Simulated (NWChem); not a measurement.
```
          SMILES           formula  geometry optimised at
-  -------------  ----------------  ---------------------
A  [SiH3][Pb][I]  PbSiH3I, singlet          PBE0/def2-SVP
B   [SH][Be][Br]            BeHSBr          PBE0/def2-SVP
C  [F][Pb][SiH3]  PbSiH3F, singlet          PBE0/def2-SVP
D   [SH][Cd][Br]            CdHSBr          PBE0/def2-SVP
```

Problem. Rank by vertical ionisation energy (ΔSCF), lowest first, as NWChem gives it at PBE0/def2-SVP; def2 core potentials past Kr. Flexible species stand in one conformer each, which need not be the lowest.

Solution. A (8.16 eV), C (8.40 eV), D (9.56 eV), B (10.13 eV)
